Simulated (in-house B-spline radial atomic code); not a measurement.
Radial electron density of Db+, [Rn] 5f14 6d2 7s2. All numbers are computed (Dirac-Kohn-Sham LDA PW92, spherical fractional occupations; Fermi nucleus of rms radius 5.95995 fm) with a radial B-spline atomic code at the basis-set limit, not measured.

Columns: r (bohr), 4πr²n(r) (electrons per bohr), bar.

```
 0.00019    5.778 #
 0.00024    8.107 ##
0.000303     11.2 ##
0.000381    15.19 ###
0.000481     20.5 ####
0.000606    27.29 ######
0.000764    35.98 ########
0.000963    46.88 ##########
 0.00121    60.09 #############
 0.00153    76.33 ################
 0.00193    94.95 ####################
 0.00243    115.2 ########################
 0.00306    136.1 ############################
 0.00386    155.5 #################################
 0.00487    170.6 ####################################
 0.00614    178.2 #####################################
 0.00774    176.9 #####################################
 0.00975    167.9 ###################################
  0.0123    156.8 #################################
  0.0155    152.8 ################################
  0.0195    163.5 ##################################
  0.0246    186.9 #######################################
   0.031    207.1 ###########################################
  0.0391    205.5 ###########################################
  0.0493    183.8 ######################################
  0.0622    172.5 ####################################
  0.0784    192.2 ########################################
  0.0988    210.2 ############################################
   0.125    182.5 ######################################
   0.157    144.2 ##############################
   0.198    149.6 ###############################
   0.249    158.5 #################################
   0.314    115.9 ########################
   0.396    69.33 ###############
   0.499    60.74 #############
    0.63    57.43 ############
   0.794    42.11 #########
       1    27.08 ######
    1.26    16.29 ###
    1.59    8.605 ##
       2    4.279 #
    2.53    2.267 
    3.18    1.206 
    4.01   0.4827 
    5.06   0.1203 
    6.38  0.01649 
    8.04 0.001111 
    10.1 3.416e-05
```

On this grid the curve has 4 maxima, near 0.00614, 0.031, 0.0988, 0.249 bohr.

The 7s1/2 radial function P(r) = rR(r), positive near the nucleus, with its small component Q(r) (sign convention: Q ≈ (P' + κP/r)/2c):

```tsv
r (bohr)	P	Q
0.00019	0.01394	-0.00519
0.000303	0.01905	-0.007989
0.000481	0.02541	-0.01136
0.000764	0.03315	-0.01547
0.00121	0.04194	-0.02036
0.00193	0.05086	-0.02598
0.00306	0.05694	-0.0315
0.00487	0.05496	-0.03547
0.00774	0.03681	-0.035
0.0123	-0.004122	-0.02645
0.0195	-0.05861	-0.008276
0.031	-0.08153	0.01312
0.0493	-0.007538	0.01962
0.0784	0.1091	0.0006827
0.125	0.02365	-0.01441
0.198	-0.1578	0.002341
0.314	0.08095	0.008298
0.499	0.1555	-0.006462
0.794	-0.3042	-0.001301
1.26	-0.0712	0.004331
2	0.5796	0.0006242
3.18	0.6058	-0.001485
5.06	0.2059	-0.0006834
8.04	0.0188	-6.765e-05
```

Timing: the calculation behind this took 2.8 s of wall time on one thread (processor not recorded).
